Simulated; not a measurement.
Reactions of `[Cl][Sn][Cl]`.

Gas-phase electronic energies from the program, PBE0-D4/def2-TZVP geometries. CCSD(T)/CBS is the MP2 limit (def2-TZVPP, def2-QZVPP) plus CCSD(T) − MP2 in def2-TZVPP, frozen cores. This one scheme is used for every species. Functionals use def2-TZVPP. B3LYP here is the variant with VWN-RPA as its local correlation; programs differ in this. def2 core potentials past Kr. For Br, Ga, I, Sn outer-core shells are correlated without core-valence functions, which leaves a few kJ/mol of doubt a bond. Scalar relativity is left out up to krypton. Each species was taken in one conformer, which may not be the lowest.

```
                                                                               reaction  MP2/CBS(def2) (kJ/mol)  ωB97X-V (kJ/mol)  B3LYP-D4 (kJ/mol)  ωB97M-V (kJ/mol)  CCSD(T)/CBS(def2) (kJ/mol)
    `[Cl][Sn][Cl]` + `C=C[Si](O)(Cl)O[SiH3]` → `[SiH3][O][Sn][Cl]` + `C=C[Si](O)(Cl)Cl`                      64                68                 74                70                          68
                        `[Cl][Sn][Cl]` + `CC(C)OB(N)N` → `CC(C)[O][Sn][Cl]` + `NB(N)Cl`                      65                73                 73                75                          70
              `[Cl][Sn][Cl]` + `ClC1(Br)O[SiH2]1` → `[Cl][Sn][Br]` + `ClC1(Cl)O[SiH2]1`                      -7                -9                 -9                -9                          -9
                `[Cl][Sn][Cl]` + `CC[SiH2][SnH3]` → `C[CH2][Sn][Cl]` + `Cl[SiH2][SnH3]`                      72                74                 79                74                          72
                      `[Cl][Sn][Cl]` + `F[Si](F)(F)I` → `[F][Sn][Cl]` + `F[Si](F)(Cl)I`                      78                72                 78                75                          79
`[Cl][Sn][Cl]` + `C[N](C)[Ga]([NH2])[NH2]` → `C[N](C)[Sn][Cl]` + `[NH2][Ga]([NH2])[Cl]`                     -24               -19                -18               -19                         -21
                                 `[Cl][Sn][Cl]` + `OB(F)F` → `[OH][Sn][Cl]` + `FB(F)Cl`                     120               120                128               123                         122
                          `[Cl][Sn][Cl]` + `C=CC(=O)OC` → `C[O][Sn][Cl]` + `C=CC(=O)Cl`                     108               120                112               119                         112
                      `[Cl][Sn][Cl]` + `CO[SiH](N)Br` → `C[O][Sn][Cl]` + `N[SiH](Cl)Br`                      62                67                 69                69                          65
             `[Cl][Sn][Cl]` + `O[SiH](F)[SiH2]S` → `[SH][Sn][Cl]` + `O[SiH](F)[SiH2]Cl`                      -2                 2                  0                 0                          -1
```

Largest T1 diagnostic: 0.017, for `C[N](C)[Sn][Cl]`.

Wall times of runs on species here (3 to 18 atoms): PBE0-D4/def2-TZVPP single point (30 runs), 0.75 to 24 s each on 2 to 4 threads, plus one NVIDIA H100 GPU for 6 of the runs; B97M-V/def2-TZVPP single point (25 runs), 1.9 to 17 s each on 2 to 4 threads, plus one NVIDIA H100 GPU for 3 of the runs; PBE0-D4/def2-TZVP relaxation (30 runs), 6.5 s to 1.7 min each on 2 to 4 threads, plus one NVIDIA H100 GPU for 7 of the runs; PBE0-D4/def2-TZVP vibrational analysis (24 runs), 16 s to 4.1 min each on 2 to 4 threads, plus one NVIDIA H100 GPU for 2 of the runs. They ran on various AMD EPYC, Arm Neoverse and Intel Xeon processors (where recorded). Some hosts and some GPUs were shared, and the program was a development build.
